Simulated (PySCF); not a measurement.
Compound: C3H11ClSi3.
Z-matrix (Å and degrees, GFN2-xTB geometry), rows numbered from 1:
```
Si
C   1  1.8979
C   2  1.5465  1  114.10
C   3  1.5355  2  100.34  1  -108.93
Si  4  1.9142  3   91.04  2   -13.00
Si  5  2.3070  2  121.87  1    -6.63
Cl  6  2.0260  5  108.81  2   -95.90
H   1  1.4671  2  109.55  3    49.47
H   1  1.4652  2  109.14  3   169.73
H   1  1.4669  2  109.86  3   -70.01
H   2  1.0917  1  107.88  3   124.53
H   3  1.0897  2  110.75  1   134.01
H   3  1.0905  2  113.89  1    12.43
H   4  1.0868  3  113.84  2  -135.27
H   4  1.0884  3  111.59  2   103.05
H   5  1.4792  2  110.66  1  -145.47
H   6  1.4659  5  113.39  2   147.28
H   6  1.4638  5  116.40  2    23.29
```

The calculation used TDDFT B3LYP/def2-SVPD, vertical, gas phase, core orbitals frozen in the response in PySCF.

Kohn–Sham orbitals with the atoms that hold most of them (Löwdin shares over 4%, at most four atoms; ? is withheld):

```
orbital  ε (eV)                               atoms
 HOMO-3   -8.65   Cl7 62%, Si6 17%, H18 10%, H17 9%
 HOMO-2   -8.29    C4 16%, Si5 15%, C2 14%, H16 10%
 HOMO-1   -7.70                                   ?
   HOMO   -7.56                                   ?
   LUMO       ?   Si6 27%, Si5 24%, Cl7 12%, H17 7%
 LUMO+1   -0.63    Si6 27%, Si5 25%, H18 8%, H16 8%
 LUMO+2    0.19  Si6 23%, Si1 13%, Cl7 11%, H18 10%
```

Problem. Give the leading atoms of the HOMO-1.

Solution. C2 (bonded to C, 2 Si and H) 34%; Si5 (bonded to 2 C, Si and H) 17%; C4 (bonded to C, Si and 2 H) 13%; Si1 (bonded to C and 3 H) 12%. By element: carbon 47% or more, silicon 29% or more.

Problem. Give the leading atoms of the HOMO.

Solution. Si5 (bonded to 2 C, Si and H) 19%; Cl7 (bonded to Si) 19%; Si6 (bonded to Cl, Si and 2 H) 15%; C4 (bonded to C, Si and 2 H) 14%. By element: silicon 34% or more, chlorine 19%, carbon 14% or more.

Problem. What is the LUMO energy, and the HOMO–LUMO gap?

Solution. ε(LUMO) = -1.06 eV; the gap is 6.50 eV (0.2388 hartree).

Problem. The HOMO–LUMO gap is 6.50 eV. Where does the response calculation put the lowest singlet, and from which orbitals?

Solution. S1 is at 5.56 eV (f = 0.017), 0.93 eV below the gap, made of HOMO→LUMO (94%). 

Problem. One configuration dominates each of S1, S2, S3, S4, S5 and S7. Which, and how do the shares of the two leading atoms of either orbital change from the occupied to the empty one?

Solution. 
- S1 (5.56 eV, f 0.017), HOMO→LUMO (94%): Si5 19% → 24%, Cl7 19% → 12%, Si6 15% → 27%
- S2 (5.83 eV, f 0.041), HOMO-1→LUMO (88%): C2 34% → at most 7%, Si5 17% → 24%, Si6 at most 12% → 27%
- S3 (5.99 eV, f 0.0052), HOMO→LUMO+1 (86%): Si5 19% → 25%, Cl7 19% → at most 9%, Si6 15% → 27%
- S4 (6.18 eV, f 0.028), HOMO-1→LUMO+1 (79%): C2 34% → at most 9%, Si5 17% → 25%, Si6 at most 12% → 27%
- S5 (6.38 eV, f 0.037), HOMO-2→LUMO (78%): C4 16% → at most 7%, Si5 15% → 24%, Si6 at most 10% → 27%
- S7 (6.76 eV, f 0.0063), HOMO-2→LUMO+1 (92%): C4 16% → at most 9%, Si5 15% → 25%, Si6 at most 10% → 27%

Löwdin shares depend on the basis, the more so with diffuse functions.

Time: 1.7 min wall; peak memory 1.1 GiB. Hardware: one thread of an Arm Neoverse N1, shared host with 64 logical CPUs at a one-minute load of 58.

One conformer stands for the species.
